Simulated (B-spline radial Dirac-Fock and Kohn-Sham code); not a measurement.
EELS cross sections of the K L2 edge

System: atomic potassium in the configuration [Ar] 4s1. Calculated with an atomic code on a B-spline grid, using the first Born approximation with generalised oscillator strengths from a Dirac-Hartree-Slater potential (longitudinal and transverse terms; continuum final states only, so no white lines or fine structure). The edge is taken at 297.3 eV (tabulated value).

Generalised oscillator strength df/dE of the whole subshell in 10⁻³ per eV, against momentum transfer:

| q (1/a₀) | 20 eV above | 30 eV above | 250 eV above | 300 eV above |
| --- | --- | --- | --- | --- |
| 0.0400 | 8.47 | 8.08 | 2.62 | 2.10 |
| 0.0527 | 8.46 | 8.08 | 2.62 | 2.10 |
| 0.0695 | 8.46 | 8.08 | 2.62 | 2.10 |
| 0.0916 | 8.46 | 8.08 | 2.62 | 2.10 |
| 0.121 | 8.45 | 8.07 | 2.62 | 2.10 |
| 0.159 | 8.45 | 8.06 | 2.62 | 2.10 |
| 0.210 | 8.43 | 8.05 | 2.62 | 2.11 |
| 0.277 | 8.40 | 8.03 | 2.63 | 2.11 |
| 0.365 | 8.36 | 7.99 | 2.63 | 2.12 |
| 0.481 | 8.28 | 7.92 | 2.64 | 2.13 |
| 0.634 | 8.15 | 7.81 | 2.66 | 2.14 |
| 0.836 | 7.92 | 7.62 | 2.69 | 2.17 |
| 1.10 | 7.55 | 7.30 | 2.74 | 2.22 |
| 1.45 | 6.95 | 6.77 | 2.81 | 2.30 |
| 1.91 | 6.05 | 5.96 | 2.91 | 2.43 |
| 2.52 | 4.81 | 4.81 | 3.00 | 2.58 |
| 3.33 | 3.34 | 3.40 | 2.95 | 2.67 |
| 4.39 | 1.93 | 2.00 | 2.52 | 2.46 |
| 5.78 | 0.896 | 0.936 | 1.60 | 1.70 |
| 7.62 | 0.329 | 0.344 | 0.694 | 0.777 |
| 10.0 | 0.0964 | 0.101 | 0.213 | 0.243 |
| 13.2 | 0.0225 | 0.0236 | 0.0494 | 0.0564 |
| 17.5 | 0.00406 | 0.00425 | 0.00858 | 0.00975 |
| 23.0 | 0.000560 | 0.000583 | 0.00112 | 0.00127 |
| 30.3 | 5.88e-05 | 6.09e-05 | 0.000113 | 0.000126 |
| 40.0 | 4.77e-06 | 4.91e-06 | 8.80e-06 | 9.75e-06 |

As q goes to zero the values tend to the optical oscillator strength. At 300 eV above the edge the largest value on this grid is at q = 3.33 per a₀; a free electron at rest would take up the loss of 597 eV at q = 6.63 per a₀, where the Bethe ridge forms once the loss is well above the edge energy.
